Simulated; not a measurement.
Born–Oppenheimer molecular dynamics of H5InO3 (9 atoms, charge 0, multiplicity 1). It starts at the highest image of a converged band. Of that band: The profile has 2 maxima (images 1, 5) with wells between them (image 3): this band takes more than one step, which may be the mechanism or a detour left from its start path. A vibrational analysis at the climbing image gives one clearly imaginary mode, 372i cm⁻¹: a first-order saddle point.

These are results of RKS r2SCAN/def2-SVP, not measurements.

- ensemble: NVE (velocity Verlet)
- time step: 0.5 fs
- steps asked: 200
- starting velocities drawn for: 300 K
- seed: 4577

Frames 0.5 fs apart, positions in Å, forces in eV/Å.

Velocities at 50.0 fs (Å/ps):

```
In 0.99 -0.29 -0.66
H -8.27 2.82 -7.48
O -4.37 -1.94 3.97
O 2.10 6.78 4.18
H -5.22 25.31 -22.83
O -4.36 -2.41 -1.67
H -5.42 -17.48 -3.95
H 7.62 -23.42 8.28
H 3.64 7.37 -1.29
```

```xyz
9
Properties=species:S:1:pos:R:3:forces:R:3 time_fs=50.0 energy_less_start_eV=0.026 T=272
In 0.093 -0.805 -1.676 -0.20 -0.58 -0.95
H -0.585 -0.683 0.919 0.79 -0.18 0.20
O 0.059 1.407 -0.733 -0.45 0.11 -0.29
O -1.500 -0.547 0.622 -0.52 0.26 -0.92
H -0.899 1.424 -0.580 -0.01 0.13 0.20
O 1.003 -0.669 0.239 0.15 -0.23 0.62
H 0.381 0.762 -0.050 0.58 0.52 0.55
H -2.076 -0.563 1.378 -0.46 -0.06 0.61
H 1.628 -1.262 0.668 0.13 0.03 -0.01
9
Properties=species:S:1:pos:R:3:forces:R:3 time_fs=50.5 energy_less_start_eV=0.036 T=261
In 0.093 -0.805 -1.676 -0.22 -0.58 -0.98
H -0.588 -0.682 0.915 1.01 -0.22 0.29
O 0.057 1.406 -0.731 -0.32 0.09 -0.32
O -1.499 -0.544 0.625 -0.82 0.30 -0.92
H -0.901 1.437 -0.591 -0.03 0.08 0.25
O 1.001 -0.670 0.238 0.16 -0.22 0.61
H 0.379 0.754 -0.051 0.49 0.60 0.53
H -2.073 -0.575 1.383 -0.42 -0.07 0.54
H 1.630 -1.259 0.667 0.14 0.03 0.00
9
Properties=species:S:1:pos:R:3:forces:R:3 time_fs=51.0 energy_less_start_eV=0.043 T=253
In 0.094 -0.805 -1.677 -0.23 -0.58 -1.00
H -0.589 -0.682 0.912 1.12 -0.24 0.33
O 0.055 1.405 -0.729 -0.21 0.06 -0.34
O -1.498 -0.540 0.626 -1.05 0.32 -0.80
H -0.904 1.450 -0.602 -0.03 0.04 0.31
O 0.999 -0.671 0.238 0.18 -0.21 0.61
H 0.378 0.748 -0.051 0.39 0.67 0.49
H -2.071 -0.587 1.389 -0.31 -0.08 0.39
H 1.632 -1.255 0.667 0.14 0.03 0.00
9
Properties=species:S:1:pos:R:3:forces:R:3 time_fs=51.5 energy_less_start_eV=0.046 T=250
In 0.094 -0.806 -1.677 -0.25 -0.57 -1.02
H -0.587 -0.682 0.910 1.10 -0.25 0.32
O 0.053 1.404 -0.727 -0.11 0.03 -0.35
O -1.498 -0.537 0.628 -1.20 0.30 -0.58
H -0.907 1.463 -0.612 -0.01 -0.01 0.36
O 0.997 -0.672 0.237 0.19 -0.21 0.63
H 0.378 0.743 -0.050 0.29 0.74 0.45
H -2.069 -0.599 1.396 -0.16 -0.07 0.18
H 1.635 -1.251 0.666 0.14 0.03 0.00
9
Properties=species:S:1:pos:R:3:forces:R:3 time_fs=52.0 energy_less_start_eV=0.046 T=249
In 0.095 -0.806 -1.678 -0.26 -0.56 -1.03
H -0.583 -0.682 0.909 0.94 -0.22 0.27
O 0.050 1.403 -0.726 -0.03 0.00 -0.36
O -1.497 -0.533 0.630 -1.22 0.26 -0.29
H -0.910 1.476 -0.621 0.03 -0.06 0.41
O 0.995 -0.674 0.237 0.22 -0.21 0.65
H 0.379 0.739 -0.048 0.18 0.80 0.41
H -2.068 -0.612 1.403 0.01 -0.05 -0.05
H 1.638 -1.247 0.665 0.14 0.04 0.00
9
Properties=species:S:1:pos:R:3:forces:R:3 time_fs=52.5 energy_less_start_eV=0.046 T=250
In 0.095 -0.806 -1.678 -0.28 -0.55 -1.04
H -0.576 -0.683 0.909 0.68 -0.18 0.18
O 0.048 1.403 -0.724 0.02 -0.01 -0.37
O -1.497 -0.529 0.631 -1.13 0.18 0.02
H -0.912 1.489 -0.629 0.08 -0.12 0.45
O 0.993 -0.675 0.236 0.24 -0.21 0.68
H 0.380 0.738 -0.045 0.09 0.85 0.36
H -2.067 -0.624 1.411 0.18 -0.03 -0.28
H 1.641 -1.243 0.665 0.13 0.05 -0.01
9
Properties=species:S:1:pos:R:3:forces:R:3 time_fs=53.0 energy_less_start_eV=0.046 T=249
In 0.096 -0.806 -1.678 -0.30 -0.53 -1.04
H -0.567 -0.685 0.908 0.35 -0.12 0.07
O 0.046 1.402 -0.722 0.06 -0.01 -0.39
O -1.497 -0.526 0.633 -0.94 0.10 0.32
H -0.915 1.501 -0.635 0.13 -0.16 0.50
O 0.991 -0.676 0.236 0.27 -0.21 0.71
H 0.382 0.739 -0.041 0.00 0.87 0.33
H -2.065 -0.636 1.417 0.31 0.00 -0.48
H 1.645 -1.239 0.664 0.12 0.07 -0.02
9
Properties=species:S:1:pos:R:3:forces:R:3 time_fs=53.5 energy_less_start_eV=0.047 T=248
In 0.096 -0.806 -1.679 -0.32 -0.51 -1.04
H -0.558 -0.686 0.908 0.01 -0.06 -0.04
O 0.043 1.401 -0.720 0.09 0.01 -0.42
O -1.497 -0.522 0.635 -0.69 0.00 0.57
H -0.917 1.514 -0.641 0.19 -0.21 0.54
O 0.989 -0.678 0.236 0.30 -0.21 0.75
H 0.383 0.741 -0.036 -0.08 0.87 0.30
H -2.063 -0.649 1.423 0.41 0.03 -0.62
H 1.649 -1.235 0.663 0.10 0.08 -0.03
9
Properties=species:S:1:pos:R:3:forces:R:3 time_fs=54.0 energy_less_start_eV=0.050 T=246
In 0.097 -0.807 -1.679 -0.34 -0.48 -1.03
H -0.549 -0.688 0.908 -0.30 0.00 -0.15
O 0.041 1.400 -0.719 0.11 0.04 -0.47
O -1.497 -0.519 0.636 -0.41 -0.09 0.75
H -0.919 1.525 -0.646 0.23 -0.25 0.57
O 0.987 -0.679 0.236 0.33 -0.21 0.79
H 0.385 0.746 -0.030 -0.15 0.85 0.28
H -2.059 -0.661 1.427 0.45 0.05 -0.70
H 1.653 -1.230 0.662 0.09 0.09 -0.04
9
Properties=species:S:1:pos:R:3:forces:R:3 time_fs=54.5 energy_less_start_eV=0.051 T=245
In 0.097 -0.807 -1.680 -0.35 -0.46 -1.02
H -0.540 -0.690 0.908 -0.57 0.06 -0.25
O 0.039 1.399 -0.717 0.13 0.09 -0.52
O -1.497 -0.515 0.638 -0.13 -0.16 0.85
H -0.920 1.536 -0.649 0.25 -0.28 0.60
O 0.985 -0.681 0.236 0.35 -0.21 0.82
H 0.385 0.753 -0.024 -0.20 0.81 0.27
H -2.055 -0.674 1.430 0.44 0.07 -0.71
H 1.657 -1.225 0.661 0.07 0.09 -0.05
9
Properties=species:S:1:pos:R:3:forces:R:3 time_fs=55.0 energy_less_start_eV=0.049 T=246
In 0.098 -0.807 -1.680 -0.35 -0.44 -1.00
H -0.533 -0.692 0.907 -0.77 0.11 -0.32
O 0.036 1.398 -0.716 0.16 0.14 -0.58
O -1.497 -0.511 0.640 0.13 -0.20 0.86
H -0.921 1.547 -0.650 0.26 -0.30 0.63
O 0.983 -0.682 0.236 0.38 -0.21 0.85
H 0.386 0.762 -0.017 -0.24 0.75 0.27
H -2.050 -0.686 1.430 0.38 0.06 -0.66
H 1.662 -1.220 0.660 0.06 0.10 -0.06
9
Properties=species:S:1:pos:R:3:forces:R:3 time_fs=55.5 energy_less_start_eV=0.044 T=252
In 0.098 -0.807 -1.681 -0.36 -0.41 -0.97
H -0.528 -0.694 0.905 -0.90 0.14 -0.37
O 0.034 1.397 -0.715 0.19 0.20 -0.65
O -1.497 -0.508 0.642 0.37 -0.22 0.79
H -0.921 1.557 -0.650 0.23 -0.31 0.65
O 0.981 -0.684 0.236 0.40 -0.20 0.88
H 0.386 0.772 -0.010 -0.27 0.67 0.27
H -2.043 -0.698 1.429 0.28 0.05 -0.54
H 1.667 -1.215 0.659 0.05 0.09 -0.06
```

Of the whole run (100 fs, mean temperature of the second half 315 K): The conserved energy stayed within 0.091 meV per atom of its start (net change -0.016 meV per atom), so the integration is sound. A run of 0.1 ps of so small a system gives no equilibrium averages. The orbitals stay closed-shell, which can raise the energy where a bond breaks towards radicals; this wasn't checked here.

Time of the run: 11 min on 2 threads of Arm Neoverse V1, with other jobs on the host, peak memory 0.16 GiB.
